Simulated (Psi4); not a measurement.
Psi4 input (wB97X-D/6-31G*):

```
memory 1500 MB

molecule {
-1 1
B    -0.96835656    0.06020399   -0.08290159
N     0.62979045   -0.10333295   -0.00929991
H    -1.26015208    1.19350843   -0.42878227
H    -1.46944059   -0.21032217    0.99639791
H     0.81895399   -1.07746645    0.19117144
H     1.35798315    0.47421006    0.66652686
H     0.98590517    0.04238085   -0.94570660
symmetry c1
no_reorient
no_com
}

set {
  basis 6-31G*
  reference rks
  scf_type pk
  dft_radial_points 99
  dft_spherical_points 590
  e_convergence 1e-8
  d_convergence 1e-7
  maxiter 150
}

e = energy('wb97x-d')
print_out(f'\nFINAL {e:.10f} DIPOLE {variable("CURRENT DIPOLE")[0]:.6f} {variable("CURRENT DIPOLE")[1]:.6f} {variable("CURRENT DIPOLE")[2]:.6f}\n')
```

Output:

```
   => Loading Basis Set <=

    Name: 6-31G*
    Role: ORBITAL
    Keyword: BASIS
    atoms 1   entry B          line    94 file 6-31gs.gbs
    atoms 2   entry N          line   128 file 6-31gs.gbs
    atoms 3-7 entry H          line    44 file 6-31gs.gbs

   => WB97X-D: Empirical Dispersion <=

    Chai and Head-Gordon Dispersion Correction
    Chai, J.-D.; Head-Gordon, M. (2010), J. Chem. Phys., 132: 6615-6620

        s6 =       1.000000

         ---------------------------------------------------------
                                   SCF
               by Justin Turney, Rob Parrish, Andy Simmonett
                          and Daniel G. A. Smith
                              RKS Reference
         ---------------------------------------------------------

  ==> Geometry <==

    Molecular point group: c1
    Full point group: C1

    Geometry (in Angstrom), charge = -1, multiplicity = 1:

       Center              X                  Y                   Z               Mass
    ------------   -----------------  -----------------  -----------------  -----------------
         B           -0.968356560000     0.060203990000    -0.082901590000    11.009305360000
         N            0.629790450000    -0.103332950000    -0.009299910000    14.003074004430
         H           -1.260152080000     1.193508430000    -0.428782270000     1.007825032230
         H           -1.469440590000    -0.210322170000     0.996397910000     1.007825032230
         H            0.818953990000    -1.077466450000     0.191171440000     1.007825032230
         H            1.357983150000     0.474210060000     0.666526860000     1.007825032230
         H            0.985905170000     0.042380850000    -0.945706600000     1.007825032230

  Running in c1 symmetry.

  Rotational constants: A =      3.18629  B =      0.65981  C =      0.62597 [cm^-1]
  Rotational constants: A =  95522.55854  B =  19780.64866  C =  18766.12222 [MHz]
  Nuclear repulsion =   35.439531037265006

  Charge       = -1
  Multiplicity = 1
  Electrons    = 18
  Nalpha       = 9
  Nbeta        = 9

  ==> Algorithm <==

  SCF Algorithm Type is PK.
  DIIS enabled.
  MOM disabled.
  Fractional occupation disabled.
  Guess Type is SAD.
  Energy threshold   = 1.00e-08
  Density threshold  = 1.00e-07
  Integral threshold = 1.00e-12

  ==> Primary Basis <==

  Basis Set: 6-31G*
    Blend: 6-31G*
    Number of shells: 22
    Number of basis functions: 40
    Number of Cartesian functions: 40
    Spherical Harmonics?: false
    Max angular momentum: 2

  ==> DFT Potential <==

   => LibXC <=

    Version 7.1.2
    S. Lehtola, C. Steigemann, M. J. T. Oliveira, and M. A. L. Marques,  SoftwareX 7, 1–5 (2018) (10.1016/j.softx.2017.11.002)

   => Composite Functional: WB97X-D <=

    wB97X-D Hyb-GGA Exchange-Correlation Functional

    J.-D. Chai and M. Head-Gordon,  Phys. Chem. Chem. Phys. 10, 6615–6620 (2008) (10.1039/B810189B)

    Deriv               =              1
    GGA                 =           TRUE
    Meta                =          FALSE

    Exchange Hybrid     =           TRUE
    MP2 Hybrid          =          FALSE

   => Exchange-Correlation Functionals <=

    1.0000   wB97X-D range-separated functional

   => Exact (HF) Exchange <=

    0.7780            HF,LR [omega = 0.2000]
    0.2220               HF

   => LibXC Density Thresholds  <==

    XC_HYB_GGA_XC_WB97X_D:  1.00E-14

   => Molecular Quadrature <=

    Radial Scheme          =       TREUTLER
    Pruning Scheme         =           NONE
    Nuclear Scheme         =       TREUTLER

    Blocking Scheme        =         OCTREE
    BS radius alpha        =              1
    Pruning alpha          =              1
    Radial Points          =             99
    Spherical Points       =            590
    Total Points           =         388831
    Total Blocks           =           2792
    Max Points             =            256
    Max Functions          =             40
    Weights Tolerance      =       1.00E-15

  ==> Integral Setup <==

  Using in-core PK algorithm.
   Calculation information:
      Number of atoms:                   7
      Number of AO shells:              22
      Number of primitives:             50
      Number of atomic orbitals:        40
      Number of basis functions:        40

      Integral cutoff                 1.00e-12
      Number of threads:                 1

  Performing in-core PK
  Using 1009830 doubles for integral storage.
  We computed 32125 shell quartets total.
  Whereas there are 32131 unique shell quartets.

  Computing range-separated integrals for PK
  We computed 32125 wK shell quartets total.
  Whereas there are 32131 wK unique shell quartets.

  ==> DiskJK: Disk-Based J/K Matrices <==

    J tasked:                  Yes
    K tasked:                  Yes
    wK tasked:                 Yes
    Omega:               2.000E-01
    Schwarz Cutoff:          1E-12


  Cached 100.0% of DFT collocation blocks in 0.432 [GiB].

  Minimum eigenvalue in the overlap matrix is 1.3122423644E-02.
  Reciprocal condition number of the overlap matrix is 2.1210139083E-03.
    Using symmetric orthogonalization.

  ==> Pre-Iterations <==

  SCF Guess: Superposition of Atomic Densities via on-the-fly atomic UHF (no occupation information).

   -------------------------
    Irrep   Nso     Nmo
   -------------------------
     A         40      40
   -------------------------
    Total      40      40
   -------------------------

  ==> Iterations <==

                        Total Energy        Delta E     RMS |[F,P]|

   @RKS iter SAD:   -81.89134637656454   -8.18913e+01   0.00000e+00
   @RKS iter   1:   -82.11928382801054   -2.27937e-01   1.60852e-02 DIIS/ADIIS
   @RKS iter   2:   -82.16560181753454   -4.63180e-02   1.50120e-02 DIIS/ADIIS
   @RKS iter   3:   -82.40098930582617   -2.35387e-01   2.27489e-03 DIIS/ADIIS
   @RKS iter   4:   -82.40565875619374   -4.66945e-03   1.21637e-03 DIIS/ADIIS
   @RKS iter   5:   -82.40692412424737   -1.26537e-03   2.52062e-04 DIIS/ADIIS
   @RKS iter   6:   -82.40701503253983   -9.09083e-05   1.02585e-04 DIIS/ADIIS
   @RKS iter   7:   -82.40704540001444   -3.03675e-05   4.11757e-05 DIIS
   @RKS iter   8:   -82.40705639008102   -1.09901e-05   1.64915e-05 DIIS
   @RKS iter   9:   -82.40705894821731   -2.55814e-06   4.57115e-06 DIIS
   @RKS iter  10:   -82.40705919618617   -2.47969e-07   1.08348e-06 DIIS
   @RKS iter  11:   -82.40705920563998   -9.45381e-09   1.38347e-07 DIIS
   @RKS iter  12:   -82.40705920571773   -7.77476e-11   5.87407e-08 DIIS
  Energy and wave function converged.

  ==> Post-Iterations <==

   Electrons on quadrature grid:
      Ntotal   =   17.9999996998 ; deviation = -3.002e-07

    Orbital Energies [Eh]
    ---------------------

    Doubly Occupied:

       1A    -14.284482     2A     -6.525528     3A     -0.785868
       4A     -0.386197     5A     -0.344982     6A     -0.338322
       7A     -0.185392     8A     -0.105425     9A      0.097394

    Virtual:

      10A      0.315639    11A      0.380965    12A      0.406160
      13A      0.517819    14A      0.530713    15A      0.538790
      16A      0.788224    17A      0.819176    18A      0.827421
      19A      0.888549    20A      0.994153    21A      1.060139
      22A      1.119430    23A      1.141757    24A      1.170300
      25A      1.194422    26A      1.284608    27A      1.314544
      28A      1.648526    29A      1.688487    30A      1.707094
      31A      1.847274    32A      2.046610    33A      2.082990
      34A      2.202641    35A      2.326039    36A      2.546554
      37A      2.693771    38A      2.772547    39A      3.881017
      40A      4.083187

    Final Occupation by Irrep:
              A
    DOCC [     9 ]
    NA   [     9 ]
    NB   [     9 ]

  @RKS Final Energy:   -82.40705920571773

   => Energetics <=

    Nuclear Repulsion Energy =             35.4395310372650059
    One-Electron Energy =                -184.1115115210776878
    Two-Electron Energy =                  74.9909956444231369
    DFT Exchange-Correlation Energy =      -8.7247491453657045
    Empirical Dispersion Energy =          -0.0013252209624669
    VV10 Nonlocal Energy =                  0.0000000000000000
    Total Energy =                        -82.4070592057177294

Computation Completed

Properties will be evaluated at   0.000000,   0.000000,   0.000000 [a0]

Properties computed using the SCF density matrix

 Multipole Moments:

 ------------------------------------------------------------------------------------
     Multipole            Electronic (a.u.)      Nuclear  (a.u.)        Total (a.u.)
 ------------------------------------------------------------------------------------

 L = 1.  Multiply by 2.5417464519 to convert [e a0] to [Debye]
 Dipole X            :          2.2260043           -0.0000000            2.2260042
 Dipole Y            :         -0.3242098            0.0000000           -0.3242097
 Dipole Z            :          0.0075369            0.0000000            0.0075370
 Magnitude           :                                                    2.2495030

 ------------------------------------------------------------------------------------

FINAL -82.4070592057 DIPOLE 2.226004 -0.324210 0.007537

*** Psi4 exiting successfully. Buy a developer a beer!
```

The dipole moment of an ion depends on the origin.

6-31G* has no diffuse functions, which anions need. The highest occupied orbital lies above zero (0.097 hartree), a sign that the small basis, rather than the molecule, holds the extra electron. The energy, orbital levels and dipole moment can therefore change much once diffuse functions are added.

The geometry given is a B3LYP-D3(BJ)/def2-TZVP minimum.
